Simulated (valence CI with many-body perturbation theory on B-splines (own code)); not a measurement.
**Level structure of Bh LXXV**

Level of theory: configuration interaction combined with many-body perturbation theory (CI+MBPT): five valence electrons over a frozen Dirac-Fock core [Ar] 3d10, radial functions for each j: 11 s, 11 p, 10 d, 8 f, 5 g, 2 h, with the one-electron correlation potential Σ1, the two-electron term Σ2, the three-electron term Σ3, Breit, model QED; selected CI, second order for the rest, scaled by the run's own slope (own B-spline code, finite nucleus).

The last digits are not significant, and no measured levels were compared; by estimate large intervals hold to a few tenths of a per cent, small ones and those within an open d or f shell to about a per cent. Among the levels kept, up to 2200 cm⁻¹ of a level comes from second order outside the variational space, and about a tenth of that is noise between levels of different J, which matters for small intervals.

Levels 181 to 193 of 193, with energies above the lowest level, (4s^2 4p1/2^2 4p3/2) J=3/2. "Leading %" is the weight of the configuration and term that name the level; weights of strongly mixed levels are sums over their largest components and can fall short. In the jj column 3d3/2^4 stands for four electrons in 3d with j = 3/2. Lifetimes count E1, E2, E3, M1 and M2 decay at the calculated energies, and are blank where another channel may lead or the interval is too uncertain; long ones can be off by a factor of two.

```tsv
No.	Configuration	Term	J	E (× 10³ cm⁻¹)	Leading %	Lifetime	Leading jj
181	4s²4p4d4f	²P	1/2	15647	47	379 fs	4s^2 4p1/2 4d5/2 4f7/2 (98 %)
182	4s4p³4d	²F°	5/2	15648	27	41.8 fs	4s 4p1/2 4p3/2^2 4d3/2 (96 %)
183	4s4p³4d	²G°	7/2	15653	60	33.6 fs	4s 4p1/2 4p3/2^2 4d3/2 (97 %)
184	4s4p³4d	⁴P°	3/2	15659	16	62.0 fs	4s 4p1/2^2 4d3/2 4f5/2 (49 %)
185	4s4p³4d	²F°	5/2	15662	31	42.0 fs	4s 4p1/2 4p3/2^2 4d3/2 (95 %)
186	4s4p³4d	²P°	1/2	15804	45	23.7 fs	4s 4p1/2 4p3/2^2 4d3/2 (97 %)
187	4s4p³4d	²P°	3/2	15816	31	28.5 fs	4s 4p1/2 4p3/2^2 4d3/2 (93 %)
188	4s4p²4d4f	⁴G°	9/2	15820	19	1.43 ps	4s 4p1/2^2 4d3/2 4f7/2 (98 %)
189	4s4p²4d4f	⁴F°	7/2	15820	17	1.32 ps	4s 4p1/2^2 4d3/2 4f7/2 (97 %)
190	4s4p³4d	²F°	5/2	15835	31	22.1 fs	4s 4p1/2 4p3/2^2 4d3/2 (91 %)
191	4s4p³4d	²P°	1/2	15862	35	21.5 fs	4s 4p1/2 4p3/2^2 4d3/2 (92 %)
192	4s4p³4d	²D°	3/2	15866	21	19.7 fs	4s 4p1/2 4p3/2^2 4d3/2 (80 %)
193	4s4p²4d4f	⁴D°	5/2	15868	17	1.11 ps	4s 4p1/2^2 4d3/2 4f7/2 (98 %)
```

Where two levels of one J and parity lie close, their mixing, g and order are uncertain.

Run time: the calculation behind this needed 3.5 min (wall time) on one thread of Intel Xeon 6975P-C (Granite Rapids). The host was shared with other jobs.
